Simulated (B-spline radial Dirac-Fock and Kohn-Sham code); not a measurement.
## X-ray lines that fill the L2 vacancy in Db⁵⁺

System: the Db⁵⁺ ion in the configuration [Rn] 5f14 (predicted ground configuration).

Input file task.json (cfg lists n, l and occupation; rrms is the nuclear radius in fm):

```json
{"items": [{
  "Z": 105,
  "q": 5,
  "cfg": [[1, 0, 2], [2, 0, 2], [2, 1, 6], [3, 0, 2], [3, 1, 6], [3, 2, 10], [4, 0, 2], [4, 1, 6], [4, 2, 10], [4, 3, 14], [5, 0, 2], [5, 1, 6], [5, 2, 10], [5, 3, 14], [6, 0, 2], [6, 1, 6]],
  "A": 268,
  "rrms": 5.9599,
  "do": ["binding", "quiet", "decay"],
  "holes": ["K", "L1", "L2", "L3", "M1", "M2", "M3", "M4", "M5", "N1", "N2", "N3", "N4", "N5", "N6", "N7"]
}]}
```

Command: `python xray_run.py task.json out`

Level of theory: one-electron (LDA, Dirac) transition rates at Dirac-Fock energies; a radial finite-basis atomic code.

```tsv
line	multipole	energy (eV)	width (meV)	share (%)
L2-L3	M1	7475.7	2.27	0.0277
Lη	E1	22410.7	179	2.18
L2-M3	E2	24673.0	11.5	0.141
Lβ1	E1	25386.3	6030	73.7
Lγ5	E1	28511.3	51.2	0.626
L2-N3	E2	29233.7	3.83	0.0468
Lγ1	E1	29577.1	1520	18.5
L2-N6	E2	30116.2	12.9	0.158
L2-O1	E1	30293.8	14.8	0.181
Lγ6	E1	30662.6	355	4.33
L2-P1	E1	30780.7	3.24	0.0396
L2-O6	E2	30843.6	2.34	0.0286
```

The listed lines hold 100.0 % of the radiative rate. The radiative width is 8.19 eV in the length form and 8.42 eV in the velocity form; the two differ because the transition energies are not eigenvalue differences of the potential that gave the orbitals.

Values without a named source are computed, but for edge energies of neutral atoms, which are taken from tables.
